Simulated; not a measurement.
`C[CH2][In]([NH2])[SH]` and `C[CH2][InH][NH2]` differ in one atom or group.

PBE0-D4/def2-TZVP geometries, multiplicity 1. Each molecule was computed in one conformer, which needn't be the lowest.

Elements past krypton have def2 core potentials.

```csv
property,`C[CH2][In]([NH2])[SH]`
HOMO energy (ωB97M-V/def2-TZVPP) / eV,-9.12
size of the dipole moment (B3LYP/def2-TZVPP) / D,2.42
HOMO–LUMO gap (PBE0/def2-TZVPP) / eV,6.18
HOMO energy (B3LYP/def2-TZVPP) / eV,-6.61
HOMO–LUMO gap (PBE/def2-TZVPP) / eV,4.12
HOMO–LUMO gap (B3LYP/def2-TZVPP) / eV,5.65
```

Give the same properties after the change, and the shifts. (Estimate.)

The program gave:
```json
{"property": "HOMO energy (ωB97M-V/def2-TZVPP) / eV", "`C[CH2][InH][NH2]`": "-9.09", "shift": "0.03"}
{"property": "size of the dipole moment (B3LYP/def2-TZVPP) / D", "`C[CH2][InH][NH2]`": "0.68", "shift": "-1.74"}
{"property": "HOMO–LUMO gap (PBE0/def2-TZVPP) / eV", "`C[CH2][InH][NH2]`": "5.97", "shift": "-0.21"}
{"property": "HOMO energy (B3LYP/def2-TZVPP) / eV", "`C[CH2][InH][NH2]`": "-6.48", "shift": "0.13"}
{"property": "HOMO–LUMO gap (PBE/def2-TZVPP) / eV", "`C[CH2][InH][NH2]`": "4.00", "shift": "-0.12"}
{"property": "HOMO–LUMO gap (B3LYP/def2-TZVPP) / eV", "`C[CH2][InH][NH2]`": "5.49", "shift": "-0.16"}
```

Dipoles are sizes alone; their direction can turn.

B3LYP here is the variant with VWN-RPA as its local correlation; programs differ in this.

Positive LUMOs are unbound, so they and the gaps depend on the basis.

Wall-clock times of runs on species here (12 to 13 atoms): PBE0-D4/def2-TZVPP single point (2 runs), 1.6 to 4.2 s each on 2 to 4 threads, plus one NVIDIA H100 GPU for one of the runs; PBE0-D4/def2-TZVP vibrational analysis, 89 s on 4 threads. They ran on AMD EPYC 7R13 or Intel Xeon Platinum 8581C. The hosts and some GPUs were shared with other jobs. The program was a development build.
